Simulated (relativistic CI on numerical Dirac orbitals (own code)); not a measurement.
Calculated at this level of theory: Dirac-Coulomb-Breit CI, KLI orbitals optimised for each configuration, model QED, unscaled Slater integrals (own radial code, finite nucleus).

Configuration list (outside the closed core [Kr] 4d10): 4f¹⁴5s², 4f¹⁴5s5p, 4f¹⁴5s5d, 4f¹³5s²5p, 4f¹⁴5s5f, 4f¹⁴5p5d, 4f¹⁴5s5g, 4f¹³5s²5d, 4f¹⁴5s6s, 4f¹⁴5s6p, 4f¹⁴5p5g, 4f¹⁴5d5f, 4f¹³5s²5f, 4f¹³5s²6s, 4f¹⁴5s6d, 4f¹³5s²6p, 4f¹⁴5p², 4f¹³5p³, 4f¹³5p²5d, 4f¹⁴5d², 4f¹³5p5d², 4f¹³5d³, 4f¹⁴5f², 4f¹³5p5f², 4f¹³5d5f², 4f¹⁴5p5f, 4f¹³5p²5f, 4f¹³5p5d5f, 4f¹⁴5g², 4f¹³5p5g², 4f¹³5d5g², 4f¹⁴5d5g, 4f¹³5p5d5g, 4f¹³5d²5g. Double excitations out of closed p, d and f shells are left out; levels of such configurations are missing from the list, as are those of other unlisted configurations, and high levels can miss mixing partners. These lack a partner that the ground configuration has and come out too high: 4f¹³5s²6s, 4f¹³5s²6p, 4f¹³5s²5f.

At this charge energies of transitions that change n are usually good to better than 1 %, and those within a shell (Δn = 0) to a few per cent.

Outline of the computed level scheme of Fr XXVI. Lowest level of each configuration: 4f¹⁴5s² ¹S0 at 0.000 eV; 4f¹⁴5s5p ³P°0 at 50.467 eV; 4f¹⁴5p² ³P0 at 115.529 eV; 4f¹³5s²5p ³D3 at 136.877 eV; 4f¹⁴5s5d ³D1 at 193.405 eV; 4f¹⁴5p5d ³F°2 at 247.008 eV; 4f¹³5s²5d ³P°2 at 278.615 eV.

Some strong electric-dipole decays among the lowest 45 levels: 4f¹³5s²5d ¹P°1 → 4f¹⁴5s² ¹S0 (1.1e+12 s⁻¹); 4f¹⁴5p5d ³D°1 → 4f¹⁴5p² ³P0 (6.5e+11 s⁻¹); 4f¹³5s²5d ³H°5 → 4f¹³5s²5p ³G4 (5.4e+11 s⁻¹); 4f¹³5s²5d ³P°2 → 4f¹³5s²5p ³D3 (5.3e+11 s⁻¹); 4f¹³5s²5d ³H°4 → 4f¹³5s²5p ³G3 (5.3e+11 s⁻¹); 4f¹⁴5s5d ¹D2 → 4f¹⁴5s5p ¹P°1 (4.8e+11 s⁻¹); 4f¹³5s²5d ³F°3 → 4f¹³5s²5p ³D3 (4.1e+11 s⁻¹); 4f¹⁴5p² ¹S0 → 4f¹⁴5s5p ¹P°1 (4.0e+11 s⁻¹).

LS names give the leading component of a level, which can be under half, so a name can repeat, a term be missing and a line seem to break the LS rules.

Run time: the run behind this needed 28 s of wall time on one thread of Arm Neoverse N1. The host was shared, so the time is rough.
